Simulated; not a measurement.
**How methods differ on CH2NOSn (SMILES O=C=[N][SnH2])**

CH2NOSn: 6 atoms, total charge 0, spin state doublet. SMILES: `O=C=[N][SnH2]`. Geometry: optimised at PBE0/def2-SVP.

Each level gives the adiabatic electron affinity (to the singlet anion, shapes relaxed at PBE0/def2-SVP, no zero-point term) (eV). The values are calculated.

The electron affinity is E(neutral) − E(anion): positive where the electron is bound.

```csv
level,kind,program,value (eV),less CCSD(T)/def2-SVP,CPU time (all runs)
USVWN5/def2-SVP (core potential),LDA,unnamed code,2.52,+0.31,2.5 s
UBLYP/def2-SVP (core potential),GGA,unnamed code,2.38,+0.17,4.4 s
UB3LYP/def2-SVP (core potential),global hybrid,unnamed code,2.56,+0.35,6.3 s
U-wB97M-V/def2-SVP (core potential),range-separated hybrid,unnamed code,2.43,+0.22,28 s
UCAM-B3LYP/def2-SVP (core potential),range-separated hybrid,unnamed code,2.51,+0.30,7.8 s
UB2PLYP/def2-SVP (core potential),double hybrid,unnamed code,2.38,+0.17,8.6 s
UMP2/def2-SVP (core potential),perturbation theory,unnamed code,2.12,-0.09,3.2 s
UCCSD(T)/def2-SVP (core potential),coupled cluster or CI,unnamed code,2.21,0.00,34 s
```

Differences are taken from UCCSD(T)/def2-SVP (core potential) for orientation; it has basis-set and higher-order errors of its own. Spin-orbit coupling, which can split open shells on such heavy atoms by tenths of an eV, is left out. The values span 2.12 to 2.56 eV. In the correlated wave-function rows the outer d shell of Sn is correlated, in sets not made for it. In so small a basis fixed costs decide the times, and correlated methods can beat functionals. CPU times are rough (shared hosts, several kinds of processor and program).
